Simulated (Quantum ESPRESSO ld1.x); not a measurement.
The numbers below are computed, except where a source is named.
All-electron atom: Rn2+ in [Hg] 6p3 5f1 (not the ground configuration). Code: ld1.x of Quantum ESPRESSO 7.5. Model: Dirac Kohn-Sham, PBE, spin-unpolarised, spherical densities, point nucleus; open shells are shared between the two j in proportion to 2j + 1.

Spin-orbit splittings of the eigenvalues, e(l+1/2) - e(l-1/2), with zeta = 2 splitting/(2l+1) and mean radii in bohr:

| shell | occ. | splitting (eV) | zeta (eV) | <r> j=l-1/2 | <r> j=l+1/2 |
|---|---|---|---|---|---|
| 2p | 6 | 2752 | 1835 | 0.05102 | 0.06045 |
| 3p | 6 | 622.4 | 414.9 | 0.1532 | 0.1703 |
| 3d | 10 | 130.2 | 52.10 | 0.1475 | 0.1526 |
| 4p | 6 | 156.5 | 104.3 | 0.3563 | 0.3915 |
| 4d | 10 | 29.14 | 11.65 | 0.3923 | 0.4033 |
| 4f | 14 | 7.042 | 2.012 | 0.4043 | 0.4101 |
| 5p | 6 | 32.72 | 21.81 | 0.8112 | 0.8950 |
| 5d | 10 | 4.449 | 1.780 | 1.053 | 1.087 |
| 5f | 1 | 0.1082 | 0.03090 | 3.192 | 3.275 |
| 6p | 3 | 4.525 | 3.017 | 2.056 | 2.291 |
| 6d | 0 | 0.3552 | 0.1421 | 3.372 | 3.470 |

The calculation behind this took 0.99 s on one thread (processor not recorded).
